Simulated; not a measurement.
Reactions of `CSC`.

Isolated molecules relaxed with PBE0-D4/def2-TZVP; ΔE leaves out vibrations. CBS: MP2 limit from def2 TZ/QZ plus the TZ coupled-cluster correction, frozen cores. This one scheme is used for every species. Functionals use def2-TZVPP. Open shells (•) are unrestricted, without spin–orbit coupling. One conformer a species, not always the lowest.

```
                                               reaction  CCSD(T)/CBS(def2) (kJ/mol)
                   `CSC` + `N#CCCO` → `COCCC#N` + CH₃SH                          43
                     `CSC` + `[OH]`• → `[CH2]SC`• + H₂O                           ?
         `CSC` + `O[SiH2]C=S` → `CC(=S)[SiH2]O` + CH₃SH                         -26
    `CSC` + `F[C](F)F`• → `[CH2]SC`• + trifluoromethane                         -53
`CSC` + `[CH2]1[NH][AlH]1` → `C[N]1[CH2][AlH]1` + CH₃SH                           ?
           `CSC` + `CC(C)B(O)O` → `COB(O)C(C)C` + CH₃SH                          56
```

Fill in the missing values. (Best estimate.)

The program gave: `CSC` + `[OH]`• → `[CH2]SC`• + H₂O: -103.8 kJ/mol; `CSC` + `[CH2]1[NH][AlH]1` → `C[N]1[CH2][AlH]1` + CH₃SH: +16.9 kJ/mol.

Largest T1 diagnostic: 0.018, for `[CH2]SC`•.

Wall-clock times of runs on species here: PBE0-D4/def2-TZVP vibrational analysis (12 runs), 0.8 s to 2.3 min each. They ran on 2 to 4 threads of various AMD EPYC, Arm Neoverse and Intel Xeon processors (where recorded). Some shared hosts; development build.
